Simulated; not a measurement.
Reactions of BH$_{5}$O$_{2}$Sn (`O[BH][SnH2][OH]`).

Calculated with an electronic-structure code (gas phase, PBE0-D4/def2-TZVP geometries, no zero-point term in ΔE). CCSD(T)/CBS is the MP2 limit (def2-TZVPP, def2-QZVPP) plus CCSD(T) − MP2 in def2-TZVPP, frozen cores. This one scheme is used for every species, atoms too. For atomizations the MP2-based limit and the directly extrapolated one differ by several kJ/mol either way, and by 10 to 25 for some Ge, Se and Sn compounds, so smaller differences from it don't rank the levels. DFT in def2-TZVPP. Open shells (•) are unrestricted, without spin–orbit coupling. Spin–orbit coupling would lower the free atoms: a little for B, O; strongly for Sn. Elements past krypton have def2 core potentials. Bonds to Sn are less sure, by a few kJ/mol each and by 10 to 20 or more in all where they break to atoms, as the def2 sets lack core-valence functions. One conformer a species, not always the lowest.

| reaction | ωB97M-V (kJ/mol) | MP2/CBS(def2) (kJ/mol) |
| --- | --- | --- |
| `O[BH][SnH2][OH]` → B• + 5 H• + 2 O• + Sn• | 2939 | 2993 |
| `O[BH][SnH2][OH]` + H₂ → `[BH2][SnH2][OH]` + H₂O | 130 | 127 |
| `O[BH][SnH2][OH]` + `BC[SiH3]` → `BC[SiH2]BO` + `[OH][SnH3]` | 12 | 20 |
| `O[BH][SnH2][OH]` → `[BH]O`• + `[OH][SnH2]`• | 301 | 315 |
| `O[BH][SnH2][OH]` + `N#COC=O` → `N#COBO` + `O=[CH][SnH2][OH]` | -113 | -113 |
| `O[BH][SnH2][OH]` → `OB[O][SnH3]` | -169 | -162 |
| `O[BH][SnH2][OH]` + silanol → `[OH][SnH2][O][SiH3]` + `BO` | -60 | -66 |
| `O[BH][SnH2][OH]` + CH₃OH → `COBO` + `[OH][SnH3]` | -157 | -149 |
| `O[BH][SnH2][OH]` + `O[SiH](F)F` → `[OH][SnH2][F]` + `OB[SiH](O)F` | 116 | 122 |
| `O[BH][SnH2][OH]` + `BN[SiH3]` → `OBN[SiH3]` + `[BH2][SnH2][OH]` | 24 | 23 |

(1) Give the CCSD(T)/CBS values in the same order. (Estimate.)

Largest T1 diagnostic: 0.017, for `[OH][SnH2]`•.

Answers

(1) The program gave: 2954, 123, 16, 311, -114, -163, -63, -149, 117, 22 kJ/mol.

Wall-clock times of runs on species here (2 to 13 atoms): PBE0-D4/def2-TZVPP single point (23 runs), 0.05 to 3.8 s each; B97M-V/def2-TZVPP single point (21 runs), 0.15 to 14 s each; MP2/def2-QZVPP single point (17 runs), 4.3 to 27 s each; PBE0-D4/def2-TZVP relaxation (23 runs), 0.15 to 53 s each; PBE0-D4/def2-TZVP vibrational analysis (21 runs), 0.15 s to 2.6 min each; CCSD(T)/def2-QZVPP single point (6 runs), 0.15 s to 1.9 min each. They ran on 2 to 4 threads of various AMD EPYC, Arm Neoverse and Intel Xeon processors (where recorded). Some hosts were shared, and the program was a development build.
